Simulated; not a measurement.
Valence configurations of the hassium ion Hs2+ (all share [Rn]). All-electron calculation, scalar-relativistic Kohn-Sham, LDA (Slater exchange, Perdew-Wang correlation), spin-unpolarised, spherical densities, finite nucleus; Fermi nuclear charge, rms radius 5.97 fm (estimated from 0.836 A^(1/3) + 0.57 fm). Program: a radial shooting solver on a logarithmic mesh with Libxc functionals. Energies are relative to 5f14 6d5 7s1; eigenvalues in eV.

| valence | E (eV) | e(5f) | e(6d) | e(7p) | e(7s) |
|---|---|---|---|---|---|
| 5f14 6d5 7s1 | 0.000 | -62.594 | -23.344 | - | -24.162 |
| 5f14 6d6 | 1.043 | -60.594 | -22.076 | - | - |
| 5f13 6d5 7s1 7p1 | 52.754 | -72.986 | -27.741 | -15.942 | -26.881 |
| 5f14 6d5 7p1 | 10.073 | -64.579 | -24.976 | -15.227 | - |
| 5f14 6d4 7s2 | -0.568 | -64.690 | -24.664 | - | -24.987 |
| 5f14 6d4.5 7s1.5 | -0.346 | -63.630 | -23.998 | - | -24.573 |
| 5f13.5 6d5.5 7s1 | 20.270 | -65.698 | -24.027 | - | -24.465 |
| 5f13.5 6d5 7s1.5 | 20.116 | -66.756 | -24.697 | - | -24.882 |
| 5f13.5 6d4.5 7s2 | 20.092 | -67.836 | -25.379 | - | -25.301 |
| 5f13 6d5.5 7s1 7p0.5 | 47.059 | -70.894 | -26.225 | -15.237 | -25.833 |

NIST lists [Rn] 5f14 6d5 7s1 as the ground configuration; this level of theory puts 5f14 6d4 7s2 lower, by 0.568 eV. The energies are those of spherical spin-averaged densities, not of single terms.

Cost: 10 timed runs behind this took 0.17 to 0.19 s of wall time each (median 0.18 s), on one thread (processor not recorded).
